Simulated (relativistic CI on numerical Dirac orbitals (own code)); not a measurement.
# Bk⁸⁷⁺: computed level list

These numbers are calculated, not measured: Dirac-Coulomb-Breit CI, KLI orbitals optimised for each configuration, QED by a radiative potential, unscaled Slater integrals (own radial code, finite nucleus).

Configurations in the expansion (outside the closed core 1s2): 2s2.2p6, 2s2.2p5.3s, 2s2.2p5.3p, 2s2.2p5.3d, 2s.2p6.3s, 2s.2p6.3p, 2s.2p6.3d, 2s2.2p5.4s, 2s2.2p5.4p, 2s2.2p5.4d, 2s2.2p5.4f, 2s2.2p4.3s2, 2s2.2p4.3s.3p, 2s2.2p5.5s, 2s2.2p4.3s.3d, 2s2.2p5.5p, 2s2.2p4.3p2, 2s2.2p5.5d, 2s2.2p5.5f, 2s2.2p5.5g, 2s2.2p4.3p.3d, 2s.2p6.4s, 2s.2p5.3s2, 2s2.2p4.3d2, 2s.2p6.4p, 2s.2p6.4d, 2s.2p6.4f, 2s.2p5.3s.3p, 2s.2p5.3s.3d, 2s.2p5.3p2, 2s.2p5.3p.3d, 2s.2p6.5s, 2s.2p6.5p, 2s.2p6.5d, 2s.2p6.5f, 2s.2p6.5g. Levels of other configurations are missing.

| No. | Configuration | Term | J | E (10³ cm⁻¹) | % | Next component (%) | Lifetime (s) |
| --- | --- | --- | --- | --- | --- | --- | --- |
| 1 | 2s2.2p6 | 1S | 0 | 0 | 100 |  |  |
| 2 | 2s2.2p5.3s | 3P° | 2 | 114600 | 100 |  | 1.82e-11 |
| 3 | 2s2.2p5.3s | 1P° | 1 | 114706 | 67 | 33 3P° | 1.58e-15 |
| 4 | 2s2.2p5.3p | 3D | 2 | 116499 | 50 | 33 1D | 2.07e-13 |
| 5 | 2s2.2p5.3p | 3P | 1 | 116501 | 50 | 30 3S | 1.48e-12 |
| 6 | 2s2.2p5.3p | 3D | 3 | 128030 | 100 |  | 3.81e-14 |
| 7 | 2s2.2p5.3p | 1P | 1 | 128042 | 56 | 37 3S | 3.87e-14 |
| 8 | 2s2.2p5.3p | 3P | 2 | 128193 | 67 | 33 1D | 3.12e-14 |
| 9 | 2s2.2p5.3p | 1S | 0 | 128881 | 65 | 35 3P | 3.16e-14 |
| 10 | 2s2.2p5.3d | 3P° | 0 | 129855 | 100 |  | 5.43e-14 |
| 11 | 2s2.2p5.3d | 3F° | 3 | 129925 | 54 | 40 1F° | 5.34e-14 |
| 12 | 2s2.2p5.3d | 3P° | 1 | 129958 | 59 | 37 3D° | 1.71e-15 |
| 13 | 2s2.2p5.3d | 3D° | 2 | 130045 | 54 | 19 1D° | 5.19e-14 |
| 14 | 2s2.2p5.3d | 3F° | 4 | 132313 | 100 |  | 1.27e-12 |
| 15 | 2s2.2p5.3d | 1D° | 2 | 132409 | 47 | 42 3P° | 4.91e-13 |
| 16 | 2s2.2p5.3d | 3D° | 3 | 132518 | 71 | 27 1F° | 1.20e-12 |
| 17 | 2s2.2p5.3d | 1P° | 1 | 132821 | 62 | 24 3P° | 1.15e-16 |
| 18 | 2s2.2p5.3s | 3P° | 0 | 155708 | 100 |  | 7.46e-13 |
| 19 | 2s2.2p5.3s | 3P° | 1 | 155731 | 66 | 33 1P° | 6.31e-15 |
| 20 | 2s2.2p5.3p | 3D | 1 | 157501 | 74 | 22 1P | 7.59e-13 |
| 21 | 2s2.2p5.3p | 3P | 0 | 158163 | 65 | 35 1S | 2.68e-13 |
| 22 | 2s.2p6.3s | 3S | 1 | 161824 | 100 |  | 2.80e-15 |
| 23 | 2s.2p6.3s | 1S | 0 | 162300 | 100 |  | 2.98e-15 |
| 24 | 2s.2p6.3p | 3P° | 1 | 163736 | 67 | 33 1P° | 4.93e-16 |
| 25 | 2s.2p6.3p | 3P° | 0 | 163761 | 100 |  | 2.85e-15 |
| 26 | 2s2.2p5.4s | 3P° | 2 | 167226 | 100 |  | 3.41e-15 |
| 27 | 2s2.2p5.4s | 1P° | 1 | 167264 | 67 | 33 3P° | 1.98e-15 |
| 28 | 2s2.2p5.4p | 3D | 2 | 167996 | 50 | 33 1D | 2.87e-15 |
| 29 | 2s2.2p5.4p | 3P | 1 | 168000 | 50 | 30 3S | 2.94e-15 |
| 30 | 2s2.2p5.3p | 3D | 2 | 169186 | 50 | 33 1D | 2.91e-14 |
| 31 | 2s2.2p5.3p | 3P | 1 | 169200 | 50 | 29 3S | 3.34e-14 |
| 32 | 2s2.2p5.3d | 3F° | 2 | 171058 | 75 | 20 1D° | 4.89e-14 |
| 33 | 2s2.2p5.3d | 3D° | 1 | 171272 | 50 | 34 1P° | 1.84e-16 |
| 34 | 2s2.2p5.4p | 3D | 3 | 172727 | 100 |  | 7.44e-15 |
| 35 | 2s2.2p5.4p | 1P | 1 | 172736 | 56 | 37 3S | 7.60e-15 |
| 36 | 2s2.2p5.4p | 3P | 2 | 172789 | 67 | 33 1D | 7.43e-15 |
| 37 | 2s2.2p5.4p | 1S | 0 | 173023 | 66 | 34 3P | 7.49e-15 |
| 38 | 2s2.2p5.4d | 3P° | 0 | 173421 | 100 |  | 2.71e-15 |
| 39 | 2s2.2p5.4d | 3F° | 3 | 173434 | 49 | 37 1F° | 2.92e-15 |
| 40 | 2s2.2p5.4d | 3P° | 1 | 173457 | 58 | 37 3D° | 1.79e-15 |
| 41 | 2s2.2p5.4d | 3D° | 2 | 173474 | 43 | 14 3F° | 3.36e-15 |
| 42 | 2s2.2p5.3d | 3P° | 2 | 173542 | 37 | 28 3D° | 1.29e-14 |
| 43 | 2s2.2p5.3d | 3F° | 3 | 173567 | 41 | 31 1F° | 3.19e-14 |
| 44 | 2s2.2p5.4d | 3F° | 4 | 174478 | 100 |  | 2.38e-15 |
| 45 | 2s2.2p5.4d | 1D° | 2 | 174516 | 47 | 41 3P° | 2.49e-15 |
| 46 | 2s2.2p5.4d | 3D° | 3 | 174554 | 71 | 27 1F° | 2.39e-15 |
| 47 | 2s2.2p5.4d | 1P° | 1 | 174667 | 62 | 25 3P° | 2.51e-16 |
| 48 | 2s2.2p5.4f | 3D | 1 | 174831 | 99 | 1 2s.2p6.3d 3D | 1.23e-15 |
| 49 | 2s2.2p5.4f | 3G | 4 | 174847 | 53 | 44 1G | 1.12e-15 |
| 50 | 2s2.2p5.4f | 3F | 2 | 174868 | 49 | 43 3D | 1.17e-15 |
| 51 | 2s2.2p5.4f | 3F | 3 | 174888 | 50 | 23 1F | 1.13e-15 |
| 52 | 2s2.2p5.4f | 3G | 5 | 175317 | 100 |  | 1.18e-15 |
| 53 | 2s2.2p5.4f | 1D | 2 | 175335 | 59 | 35 3D | 1.17e-15 |
| 54 | 2s.2p6.3p | 3P° | 2 | 175336 | 99 |  | 2.59e-15 |
| 55 | 2s2.2p5.4f | 1F | 3 | 175344 | 43 | 41 3D | 1.21e-15 |
| 56 | 2s2.2p5.4f | 3F | 4 | 175360 | 72 | 23 1G | 1.19e-15 |
| 57 | 2s.2p6.3p | 1P° | 1 | 175411 | 67 | 33 3P° | 7.51e-16 |
| 58 | 2s.2p6.3d | 3D | 1 | 177224 | 99 | 1 2s2.2p5.4f 3D | 2.18e-15 |
| 59 | 2s.2p6.3d | 3D | 2 | 177248 | 63 | 36 1D | 2.19e-15 |
| 60 | 2s.2p6.3d | 3D | 3 | 179618 | 100 |  | 2.68e-15 |
| 61 | 2s.2p6.3d | 1D | 2 | 179778 | 64 | 36 3D | 2.18e-15 |
| 62 | 2s2.2p5.5s | 3P° | 2 | 190458 | 100 |  | 4.42e-15 |
| 63 | 2s2.2p5.5s | 1P° | 1 | 190474 | 67 | 33 3P° | 3.01e-15 |
| 64 | 2s2.2p5.5p | 3D | 2 | 190840 | 50 | 33 1D | 3.66e-15 |
| 65 | 2s2.2p5.5p | 3P | 1 | 190841 | 50 | 30 3S | 3.67e-15 |
| 66 | 2s2.2p5.5p | 3D | 3 | 193213 | 100 |  | 8.48e-15 |
| 67 | 2s2.2p5.5p | 1P | 1 | 193216 | 56 | 37 3S | 8.30e-15 |
| 68 | 2s2.2p5.5p | 3P | 2 | 193242 | 67 | 33 1D | 8.41e-15 |
| 69 | 2s2.2p5.5p | 1S | 0 | 193345 | 66 | 34 3P | 8.38e-15 |
| 70 | 2s2.2p5.5d | 3P° | 0 | 193552 | 100 |  | 3.50e-15 |

Energies count from the lowest computed level; ° marks odd parity; lifetimes are radiative, by E1, M1, E2, M2 decay to levels of this space only.

The mean weight of the leading LS term, summed over parents, in these 70 levels is 70 %, and that of the leading jj configuration (from the same eigenvectors) 99 %, so jj coupling describes them better and the LS labels are nominal.

At this charge energies of transitions that change n are usually good to better than 1 %, and those within a shell (Δn = 0) to a few per cent.

LS names give the leading component of a level, which can be under half, so a name can repeat, a term be missing and a line seem to break the LS rules.

Cost: the run behind this took 2.6 s on one thread (processor not recorded).
